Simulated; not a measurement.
Results of a calculation; reference values are marked as such.
Th71+, 19 electrons, occupied as [Ar] 3d1 (the NIST ground configuration). Code: a radial shooting solver on a logarithmic mesh with Libxc functionals. Model: Dirac Kohn-Sham, relativistic LDA (MacDonald-Vosko exchange, VWN5 correlation), spin-unpolarised, spherical densities, finite nucleus; open shells fill j = l - 1/2 first; Fermi nuclear charge, rms radius 5.7848 fm.

Unscreened Slater integrals over Kohn-Sham orbitals (hartree). Large and small components are both included. Empty in this configuration: 3d5/2.

| integral | value |
|---|---|
| F0(3d3/2,3d3/2) | 7.0909 |
| F2(3d3/2,3d3/2) | 3.6393 |
| F0(3d3/2,3p3/2) | 6.4007 |
| F2(3d3/2,3p3/2) | 2.9764 |
| G1(3d3/2,3p3/2) | 2.9548 |
| G3(3d3/2,3p3/2) | 2.0119 |
| F0(3d3/2,3p1/2) | 6.8023 |
| G1(3d3/2,3p1/2) | 3.6405 |
| F0(3d3/2,3s1/2) | 6.5347 |
| G2(3d3/2,3s1/2) | 2.5338 |
| F0(3d3/2,3d5/2) | 6.9662 |
| F2(3d3/2,3d5/2) | 3.5961 |
| G2(3d3/2,3d5/2) | 3.4836 |
| G4(3d3/2,3d5/2) | 2.2573 |
| F0(3p3/2,3p3/2) | 6.0084 |
| F2(3p3/2,3p3/2) | 2.9664 |
| F0(3p3/2,3p1/2) | 6.3125 |
| G2(3p3/2,3p1/2) | 2.9314 |
| F0(3p3/2,3s1/2) | 6.1042 |
| G1(3p3/2,3s1/2) | 3.9174 |
| F0(3p3/2,3d5/2) | 6.3108 |
| F2(3p3/2,3d5/2) | 2.9952 |
| G1(3p3/2,3d5/2) | 3.0488 |
| G3(3p3/2,3d5/2) | 2.0779 |
| F0(3p1/2,3p1/2) | 6.6944 |
| F0(3p1/2,3s1/2) | 6.4291 |
| G1(3p1/2,3s1/2) | 3.9128 |
| F0(3p1/2,3d5/2) | 6.6925 |
| G3(3p1/2,3d5/2) | 2.3751 |
| F0(3s1/2,3s1/2) | 6.2217 |
| F0(3s1/2,3d5/2) | 6.4411 |
| G2(3s1/2,3d5/2) | 2.5882 |
| F0(3d5/2,3d5/2) | 6.8507 |
| F2(3d5/2,3d5/2) | 3.5636 |
| F4(3d5/2,3d5/2) | 2.3109 |

Time and hardware: the run behind this took 0.07 s on one thread (processor not recorded).
